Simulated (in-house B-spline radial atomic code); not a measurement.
Ionisation energies with and without relativity, with size and susceptibility from the Dirac run. Dirac energy differences include first-order Breit, QED and recoil terms. NIST's values go from ground level to ground level; the uncertainty of those that are theory runs from under 0.1 % in few-electron ions to several per cent in heavy many-electron ones. Computed with an all-electron radial atomic-structure program (B-spline basis): non-relativistic Hartree-Fock and Dirac-Hartree-Fock, averages of the configuration (point nuclei without relativity, finite nuclei with it).

```json
{"ion": "Mn3+", "configuration": "[Ar] 3d4", "configuration after": "[Ar] 3d3", "ionisation non-relativistic (eV)": "49.21", "ionisation Dirac Breit and QED (eV)": "48.94", "tabulated value (eV)": "51.21", "tabulated kind": "semi-empirical", "radius at density 0.001 (bohr)": "2.721", "diamagnetic susceptibility (10⁻⁶ cm³/mol)": "-10.412"}
{"ion": "Sr3+", "configuration": "[Ar] 3d10 4s2 4p5", "configuration after": "[Ar] 3d10 4s2 4p4", "ionisation non-relativistic (eV)": "56.07", "ionisation Dirac Breit and QED (eV)": "56.22", "tabulated value (eV)": "56.28", "tabulated kind": "semi-empirical", "radius at density 0.001 (bohr)": "3.157", "diamagnetic susceptibility (10⁻⁶ cm³/mol)": "-17.683"}
{"ion": "Cd3+", "configuration": "[Kr] 4d9", "configuration after": "[Kr] 4d8", "ionisation non-relativistic (eV)": "53.08", "ionisation Dirac Breit and QED (eV)": "52.36", "tabulated value (eV)": "51", "tabulated kind": "tabulated theory", "radius at density 0.001 (bohr)": "2.99", "diamagnetic susceptibility (10⁻⁶ cm³/mol)": "-20.331"}
{"ion": "U3+", "configuration": "[Rn] 5f3", "configuration after": "[Rn] 5f2", "ionisation non-relativistic (eV)": "36.63", "ionisation Dirac Breit and QED (eV)": "29.71", "tabulated value (eV)": "36.7", "tabulated kind": "measured", "radius at density 0.001 (bohr)": "3.604", "diamagnetic susceptibility (10⁻⁶ cm³/mol)": "-41.245"}
```

Time and hardware: 16 timed runs behind this needed 0.05 to 2.4 s of wall time each (median 0.58 s), on one thread (processor not recorded).
